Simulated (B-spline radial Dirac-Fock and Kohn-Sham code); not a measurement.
Subshell cross sections of Ds⁵⁺, photon energy 12000 eV

System: Ds⁵⁺, [Rn] 5f14 6d5 (predicted ground configuration).

Input of the calculation (task.json; shells as n, l, electrons):

```json
{"items": [{
  "Z": 110,
  "q": 5,
  "cfg": [[1, 0, 2], [2, 0, 2], [2, 1, 6], [3, 0, 2], [3, 1, 6], [3, 2, 10], [4, 0, 2], [4, 1, 6], [4, 2, 10], [4, 3, 14], [5, 0, 2], [5, 1, 6], [5, 2, 10], [5, 3, 14], [6, 0, 2], [6, 1, 6], [6, 2, 5]],
  "A": 282,
  "rrms": 6.0522,
  "do": ["binding", "quiet", "photo"],
  "hv": [69.5, 80, 99.7, 100, 600, 2800.0, 4000, 5310.0, 5414.7, 10100.0, 12000, 15000, 18400.0, 59300.0, 80000, 135000.0]
}]}
```

Command: `python xray_run.py task.json out`

Level of theory: a relativistic central-field model (Hartree-Slater potential of the initial state, Latter tail, multipole expansion of the photon field, Dirac-Fock thresholds); a radial finite-basis atomic code. The asymmetry parameter β is from the dipole term alone. Kinetic energies are from the vacuum level. Open shells are spread statistically over j, without multiplet splitting.

The last column is dσ/dΩ = σ/(4π) · [1 − (β/2) P₂(cos θ)] at θ = 0° from the beam of unpolarised light.

```csv
subshell,electrons,binding (eV),kinetic (eV),σ (kb),β,dσ/dΩ (kb/sr)
M1 (3s),2,9964.5,2035.5,3.96,1.29,0.112
M2 (3p1/2),2,9459.6,2540.4,6.17,1.31,0.170
M3 (3p3/2),4,7119.5,4880.5,15.8,1.43,0.361
M4 (3d3/2),4,6351.4,5648.6,15.6,1.23,0.474
M5 (3d5/2),6,5945.6,6054.4,?,?,?
N1 (4s),2,2900.8,9099.2,1.50,1.45,0.0331
N2 (4p1/2),2,2657.9,9342.1,2.08,1.67,0.0274
N3 (4p3/2),4,1991.7,10008.3,4.44,1.66,0.0599
N4 (4d3/2),4,1616.9,10383.1,3.55,1.44,0.0795
N5 (4d5/2),6,1507.0,10493.0,4.35,1.31,0.119
N6 (4f5/2),6,1013.6,10986.4,0.945,0.94,0.0398
N7 (4f7/2),8,982.4,11017.6,1.10,0.88,0.0491
O1 (5s),2,796.1,11203.9,0.479,1.48,0.00984
O2 (5p1/2),2,688.1,11311.9,0.621,1.71,0.00719
O3 (5p3/2),4,503.4,11496.6,1.24,1.70,0.0147
O4 (5d3/2),4,344.8,11655.2,0.858,1.47,0.0181
O5 (5d5/2),6,317.9,11682.1,1.04,1.32,0.0282
O6 (5f5/2),6,129.5,11870.5,0.185,0.93,0.00789
O7 (5f7/2),8,124.3,11875.7,0.213,0.87,0.00958
P1 (6s),2,193.6,11806.4,0.117,1.49,0.00238
P2 (6p1/2),2,153.7,11846.3,0.137,1.72,0.00154
P3 (6p3/2),4,114.4,11885.6,0.243,1.71,0.00278
P4 (6d3/2),2,68.27,11931.7,0.0612,1.48,0.00128
P5 (6d5/2),3,65.11,11934.9,0.0725,1.31,0.00198
```

**Question.** What are σ and β for M5 (3d5/2)?

**Answer.** σ = 19.0 kb, the largest of all subshells and 23 % of the total, and β = 1.27, which gives dσ/dΩ = 0.553 kb/sr.
